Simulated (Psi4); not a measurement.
H2O4W, charge -1, doublet, at a GFN2-xTB geometry (such geometries of metal compounds can be far from the true shape) (the multiplicity is a formal guess) (core potentials on W) (a gas-phase anion, which may not be bound at this level).

Here is a job for Psi4.
```
memory 2 GB

molecule {
-1 2
  W     0.12129397    0.00052045    0.01790949
  O     1.24988859    0.00220105   -1.27391859
  O     0.82836272    0.00671635    1.58077987
  O    -1.32346865   -1.06762787   -0.99928424
  H    -0.98939515   -1.08854339   -1.90547988
  O    -1.56470651    1.05523523    0.57283479
  H    -1.50696793    1.07783194    1.53688289
}

set basis def2-svp
set reference uks

energy('r2scan')
print_variables()
```

Task: What is the computed <S^2> (R2SCAN/def2-SVP in Psi4)?

Result: 0.755

Task: Predict the nuclear repulsion energy from R2SCAN/def2-SVP.

Result: 217.2051 Eh

Task: Predict the total energy from R2SCAN/def2-SVP.

Result: -369.0487 Eh

Task: Estimate the number of basis functions that R2SCAN/def2-SVP returns for this input.

Result: 98

A gas-phase anion may not be bound at this level; its values then depend on the basis.

These values belong to the state on which the SCF converged, which isn't shown to be the lowest.
